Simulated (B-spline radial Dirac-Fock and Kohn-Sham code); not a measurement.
**Radiative decay of the M5 hole in Bh³⁺**

System: Bh³⁺ in the configuration [Rn] 5f14 6d4 (predicted ground configuration).

Model: a relativistic independent-particle model: LDA orbitals of the hole state, radiative multipoles to third order, Auger rates from the Coulomb interaction with a continuum orbital, Dirac-Fock energies. Program: a radial finite-basis atomic code.

| line | multipole | energy (eV) | width (meV) | share (%) |
| --- | --- | --- | --- | --- |
| Mζ1 | E1 | 3691.0 | 10.7 | 2.39 |
| Mα2 | E1 | 4611.0 | 18.4 | 4.11 |
| Mα1 | E1 | 4637.7 | 361 | 80.7 |
| M5-O3 | E1 | 5057.2 | 2.76 | 0.617 |
| M5-O6 | E1 | 5399.0 | 2.61 | 0.585 |
| M5-P3 | E1 | 5399.6 | 0.484 | 0.108 |
| M5-O7 | E1 | 5403.0 | 51.3 | 11.5 |

The listed lines hold 100.0 % of the radiative rate. The radiative width is 0.447 eV in the length form and 0.448 eV in the velocity form; the two differ because the transition energies are not eigenvalue differences of the potential that gave the orbitals.

Values without a named source are computed, but for edge energies of neutral atoms, which are taken from tables.
